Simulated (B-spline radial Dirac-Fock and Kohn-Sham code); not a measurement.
# Scattering functions of Hs¹⁰⁶⁺

System: hassium as Hs¹⁰⁶⁺, configuration 1s2 (predicted ground configuration).

Method: configuration-average Dirac-Fock orbitals. Computed with a radial atomic solver. f₀ is the Fourier transform of the spherical electron density, S the Waller-Hartree incoherent function, and s = sin θ/λ. The electron scattering factor follows from the Mott-Bethe formula f_e = 0.023934 Å⁻¹·(Z − f₀)/s².

```
s (Å⁻¹)     f₀      S   f_e (Å)
      0  2.000  0.000         –
   0.05  2.000  0.000  1014.802
    0.1  2.000  0.000   253.700
   0.15  2.000  0.000   112.756
    0.2  2.000  0.000    63.425
   0.25  2.000  0.000    40.592
    0.3  2.000  0.000    28.189
   0.35  2.000  0.001    20.710
    0.4  2.000  0.001    15.856
   0.45  2.000  0.001    12.528
    0.5  1.999  0.001    10.148
    0.6  1.999  0.002     7.047
    0.7  1.999  0.002     5.178
    0.8  1.999  0.003     3.964
    0.9  1.998  0.004     3.132
      1  1.998  0.005     2.537
    1.1  1.997  0.006     2.097
    1.2  1.997  0.007     1.762
    1.4  1.995  0.009     1.294
    1.6  1.994  0.012     0.991
    1.8  1.992  0.015     0.783
      2  1.991  0.019     0.634
    2.5  1.986  0.029     0.406
      3  1.979  0.041     0.282
    3.5  1.972  0.056     0.207
      4  1.963  0.073     0.159
      5  1.943  0.112     0.102
      6  1.919  0.158     0.071
```

f₀ starts at the number of electrons, 2. The sum of ⟨r²⟩ over the electrons is 0.0003163 bohr². For an ion f_e diverges as s goes to zero, because of the net charge.
